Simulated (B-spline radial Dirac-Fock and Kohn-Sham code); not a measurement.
# Form factor and incoherent scattering function of Bh⁸⁸⁺

System: the Bh⁸⁸⁺ ion in the configuration [Ar] 3d1 (predicted ground configuration).

The computed values come from a radial atomic solver: Dirac-Fock orbitals of the configuration average with a finite nucleus. f₀ is the Fourier transform of the spherical electron density, S the Waller-Hartree incoherent function, and s = sin θ/λ. The electron scattering factor follows from the Mott-Bethe formula f_e = 0.023934 Å⁻¹·(Z − f₀)/s².

```csv
s (Å⁻¹),f₀,S,f_e (Å)
0,19.000,0.000,–
0.05,18.997,0.003,842.504
0.1,18.989,0.012,210.646
0.15,18.975,0.028,93.635
0.2,18.955,0.050,52.682
0.25,18.930,0.077,33.726
0.3,18.899,0.111,23.429
0.35,18.863,0.151,17.220
0.4,18.821,0.196,13.190
0.45,18.774,0.248,10.428
0.5,18.722,0.305,8.451
0.6,18.601,0.435,5.877
0.7,18.461,0.586,4.325
0.8,18.301,0.757,3.317
0.9,18.122,0.946,2.626
1,17.925,1.152,2.132
1.1,17.712,1.372,1.766
1.2,17.483,1.605,1.488
1.4,16.983,2.106,1.099
1.6,16.435,2.639,0.847
1.8,15.849,3.193,0.673
2,15.236,3.756,0.549
2.5,13.650,5.151,0.357
3,12.095,6.458,0.252
3.5,10.676,7.637,0.188
4,9.453,8.680,0.146
5,7.640,10.384,0.095
6,6.507,11.660,0.067
```

f₀ starts at the number of electrons, 19, and has fallen to half at s ≈ 3.98 Å⁻¹. The sum of ⟨r²⟩ over the electrons is 0.1528 bohr². For an ion f_e diverges as s goes to zero, because of the net charge.
